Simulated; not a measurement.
The numbers below are computed, except where a source is named.
All-electron atom: Rg in [Hg] 5f14 6p4 6d10 7s1 6f2 (a chosen configuration; the ground configuration is not known).

Code: a radial shooting solver on a logarithmic mesh with Libxc functionals. Model: Dirac Kohn-Sham, LDA (Slater exchange, Perdew-Wang correlation), spin-unpolarised, spherical densities, finite nucleus; open shells fill j = l - 1/2 first; Fermi nuclear charge, rms radius 6.05 fm (estimated from 0.836 A^(1/3) + 0.57 fm).

Energy parts (hartree):
total: -46170.9298
kinetic: 65187.4278
electron-nucleus: -127154.4289
Hartree: 16463.0328
exchange-correlation: -666.9614

Orbitals (lengths in bohr, moments of r in powers of bohr; <r^-3> diverges for s and p1/2):
orbital  occ.  eigenvalue (hartree)      <r>   <r^-3>      <r^2>  small-component weight
1s1/2       2             -6857.514  0.01000        -  0.0001458                2.01e-01
2s1/2       2             -1387.340  0.04102        -   0.002072                4.95e-02
2p1/2       2             -1352.434  0.03188        -   0.001337                5.02e-02
2p3/2       4             -974.3652  0.04509    71520   0.002485                3.81e-02
3s1/2       2             -370.9575   0.1086        -    0.01368                1.74e-02
3p1/2       2             -353.5991   0.1004        -    0.01194                1.75e-02
3p3/2       4             -262.4308   0.1239    19350    0.01791                1.39e-02
3d3/2       4             -234.7935   0.1056     3506    0.01311                1.38e-02
3d5/2       6             -219.0142   0.1121     2351    0.01463                1.30e-02
4s1/2       2             -105.6261   0.2331        -    0.06162                6.75e-03
4p1/2       2             -97.10594   0.2285        -    0.05973                6.69e-03
4p3/2       4             -71.23627   0.2717     5641    0.08395                5.30e-03
4d3/2       4             -57.85189   0.2631    999.1    0.07978                5.07e-03
4d5/2       6             -53.62973   0.2747    645.6    0.08670                4.78e-03
4f5/2       6             -36.03758   0.2540    175.2    0.07450                4.43e-03
4f7/2       8             -34.80030   0.2594    158.9    0.07754                4.31e-03
5s1/2       2             -27.50594   0.4619        -     0.2390                2.55e-03
5p1/2       2             -23.70501   0.4695        -     0.2480                2.45e-03
5p3/2       4             -16.32656   0.5552     1600     0.3461                1.88e-03
5d3/2       4             -10.76248   0.5885    254.9     0.3926                1.64e-03
5d5/2       6              -9.71204   0.6144    161.0     0.4277                1.52e-03
5f5/2       6              -3.18476   0.7200    31.72     0.6034                1.09e-03
5f7/2       8              -2.96861   0.7373    28.21     0.6331                1.05e-03
6s1/2       2              -5.34967   0.9492        -      1.003                7.46e-04
6p1/2       2              -3.99364    1.014        -      1.149                6.54e-04
6p3/2       2              -2.47251    1.242    309.9      1.726                4.43e-04
6d3/2       4              -0.92059    1.597    31.88      2.916                2.64e-04
6d5/2       6              -0.79408    1.704    18.91      3.322                2.31e-04
6f5/2       2              -0.02211    10.25  0.01737      121.3                3.52e-06
6f7/2       0              -0.02202    10.29  0.01576      122.1                3.46e-06
7s1/2       1              -0.79279    2.262        -      5.717                1.33e-04

The highest occupied level is 6f5/2 at -0.602 eV. Summed over all electrons, <r^2> = 305.7 bohr^2, which gives a Langevin (diamagnetic) susceptibility term of -242 x 10^-6 cm^3/mol. The density falls to 0.001 e/bohr^3 at r = 3.96 bohr. The electron density at the nucleus is 3.183e+07 e/bohr^3.

Cost: the run behind this took 0.19 s (wall time) on one thread (processor not recorded).
